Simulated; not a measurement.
One change: `[CH3][Ge]([OH])([OH])[Cl]` becomes `[OH][GeH]([OH])[Cl]`.

PBE0-D4/def2-TZVP geometries, multiplicity 1. Each molecule was computed in one conformer, which needn't be the lowest.

Scalar relativity is left out up to krypton.

```json
{"property": "HOMO energy (B3LYP/def2-TZVPP) / eV", "`[CH3][Ge]([OH])([OH])[Cl]`": "-8.61"}
{"property": "LUMO energy (B3LYP/def2-TZVPP) / eV", "`[CH3][Ge]([OH])([OH])[Cl]`": "-0.29"}
{"property": "HOMO–LUMO gap (PBE/def2-TZVPP) / eV", "`[CH3][Ge]([OH])([OH])[Cl]`": "6.34"}
{"property": "zero-point energy (PBE0-D4/def2-TZVP) / kJ/mol", "`[CH3][Ge]([OH])([OH])[Cl]`": "172.5"}
{"property": "size of the dipole moment (ωB97M-V/def2-TZVPP) / D", "`[CH3][Ge]([OH])([OH])[Cl]`": "0.87"}
{"property": "LUMO energy (PBE/def2-TZVPP) / eV", "`[CH3][Ge]([OH])([OH])[Cl]`": "-0.90"}
```

Question: Give the same properties after the change, and the shifts. (Estimate.)

Answer: The calculation gave: 
| property | `[OH][GeH]([OH])[Cl]` | shift |
| --- | --- | --- |
| HOMO energy (B3LYP/def2-TZVPP) / eV | -8.92 | -0.31 |
| LUMO energy (B3LYP/def2-TZVPP) / eV | -0.49 | -0.20 |
| HOMO–LUMO gap (PBE/def2-TZVPP) / eV | 6.42 | 0.08 |
| zero-point energy (PBE0-D4/def2-TZVP) / kJ/mol | 97.1 | -75.4 |
| size of the dipole moment (ωB97M-V/def2-TZVPP) / D | 1.00 | 0.13 |
| LUMO energy (PBE/def2-TZVPP) / eV | -1.13 | -0.23 |

With PBE0 the HOMO falls by 0.32 eV and the LUMO falls by 0.19 eV, so the gap widens by about 0.13 eV. PBE moves the HOMO by -0.31 eV and ωB97M-V by -0.33 eV. The zero-point energy changes by -75.4 kJ/mol with -9 modes. Dipoles are sizes alone; their direction can turn.

B3LYP here is the variant with VWN-RPA as its local correlation; programs differ in this.

Positive LUMOs are unbound, so they and the gaps depend on the basis.

Wall-clock times of runs on species here (7 to 10 atoms): PBE0-D4/def2-TZVPP single point (2 runs), 3.5 to 5.5 s each; B97M-V/def2-TZVPP single point (2 runs), 7 to 11 s each; wB97M-V/def2-TZVPP single point (2 runs), 14 to 15 s each; PBE0-D4/def2-TZVP relaxation (2 runs), 36 to 51 s each; PBE0-D4/def2-TZVP vibrational analysis (2 runs), 95 s to 3.1 min each. They ran on 2 to 4 threads of AMD EPYC 7R13 (where recorded). Some hosts were shared with other jobs. The program was a development build.
